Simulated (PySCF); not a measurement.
## `C[Si@@H]1C[Si@@H]([SiH3])[SiH2]O1`, C2H12OSi4

Molfile (atoms numbered from 1):
```
C2H12OSi4
     RDKit          3D

 19 19  0  0  0  0  0  0  0  0999 V2000
   -3.2005    0.0339    0.4933 C   0  0  0  0  0  0  0  0  0  0  0  0
   -1.3845   -0.4550    0.6886 Si  0  0  2  0  0  4  0  0  0  0  0  0
   -0.1875    1.0274    0.5596 C   0  0  0  0  0  0  0  0  0  0  0  0
    1.2629    0.5738   -0.6305 Si  0  0  1  0  0  4  0  0  0  0  0  0
    3.2273    0.4137    0.5887 Si  0  0  0  0  0  4  0  0  0  0  0  0
    0.3374   -1.3475   -1.5542 Si  0  0  0  0  0  4  0  0  0  0  0  0
   -0.9699   -1.4194   -0.5626 O   0  0  0  0  0  0  0  0  0  0  0  0
   -3.5297    0.6192    1.3454 H   0  0  0  0  0  0  0  0  0  0  0  0
   -3.8339   -0.8445    0.4298 H   0  0  0  0  0  0  0  0  0  0  0  0
   -3.3652    0.6243   -0.4034 H   0  0  0  0  0  0  0  0  0  0  0  0
   -1.1291   -1.2495    1.8944 H   0  0  0  0  0  0  0  0  0  0  0  0
    0.1779    1.3071    1.5467 H   0  0  0  0  0  0  0  0  0  0  0  0
   -0.7180    1.9015    0.1829 H   0  0  0  0  0  0  0  0  0  0  0  0
    1.3541    1.6811   -1.6162 H   0  0  0  0  0  0  0  0  0  0  0  0
    4.3503   -0.0309   -0.2428 H   0  0  0  0  0  0  0  0  0  0  0  0
    3.1374   -0.5346    1.7043 H   0  0  0  0  0  0  0  0  0  0  0  0
    3.6617    1.6811    1.1860 H   0  0  0  0  0  0  0  0  0  0  0  0
   -0.2458   -1.3605   -2.8979 H   0  0  0  0  0  0  0  0  0  0  0  0
    1.0452   -2.6122   -1.3312 H   0  0  0  0  0  0  0  0  0  0  0  0
  1  2  1  0
  2  3  1  0
  3  4  1  0
  4  5  1  0
  4  6  1  0
  6  7  1  0
  7  2  1  0
  1  8  1  0
  1  9  1  0
  1 10  1  0
  2 11  1  1
  3 12  1  0
  3 13  1  0
  4 14  1  6
  5 15  1  0
  5 16  1  0
  5 17  1  0
  6 18  1  0
  6 19  1  0
M  END
```

Computed with GIAO PBE/pcSseg-1 magnetisability, rotational g tensor and spin-rotation constants, non-relativistic, gas phase (PySCF 2.14.0). Geometry: GFN2-xTB.

Question: Give the nuclear spin-rotation constants along the inertial axes (H = +C I·J) beside the isotropic shieldings.

Answer: Rotational constants 2.0079, 0.7446, 0.6149 GHz. A star marks the isotopologue with that one atom substituted, in its own axes.
```tsv
atom	isotope	Caa (kHz)	Cbb (kHz)	Ccc (kHz)	mean (kHz)	σ (ppm)
H8	1H	-0.208	0.003	-0.077	-0.094	31.7
H9	1H	-0.060	-0.067	-0.057	-0.061	31.0
H10	1H	-0.218	-0.087	0.003	-0.101	31.5
H11	1H	-0.160	-0.061	0.029	-0.064	26.2
H12	1H	-0.192	-0.018	-0.063	-0.091	31.4
H13	1H	-0.211	-0.074	-0.010	-0.098	31.2
H14	1H	-0.169	-0.070	0.022	-0.072	27.4
H15	1H	-0.052	-0.024	-0.060	-0.045	28.1
H16	1H	-0.176	-0.071	0.017	-0.077	28.1
H17	1H	-0.131	-0.003	-0.051	-0.062	27.9
H18	1H	-0.135	-0.014	-0.016	-0.055	25.8
H19	1H	-0.156	-0.034	0.006	-0.061	26.0
C1	13C*	0.250	0.089	0.077	0.139	181.0
Si2	29Si*	-1.320	-0.453	-0.458	-0.744	318.5
C3	13C*	0.235	0.085	0.077	0.132	184.3
Si4	29Si*	-1.059	-0.385	-0.370	-0.605	419.9
Si5	29Si*	-1.003	-0.383	-0.312	-0.566	452.2
Si6	29Si*	-1.149	-0.480	-0.418	-0.682	348.9
O7	17O*	-0.202	-0.120	-0.037	-0.119	266.4
```
For the geometry as given, no vibrational averaging.

Question: How do the rotational constants and the g tensor change when H8, H9, H10, H11, H12, H13, H14, H15, H16, H17, H18, H19 are replaced by deuterium?

Answer: Constants 1.6700, 0.6457, 0.5379 GHz; g -0.0243, -0.0106, -0.0081, against -0.0292, -0.0122, -0.0092 before.

The PySCF run behind this (19 atoms in its input) took 55 s of wall time on one thread of Arm Neoverse V1, with a peak memory of 0.81 GiB. The host was shared with other jobs.
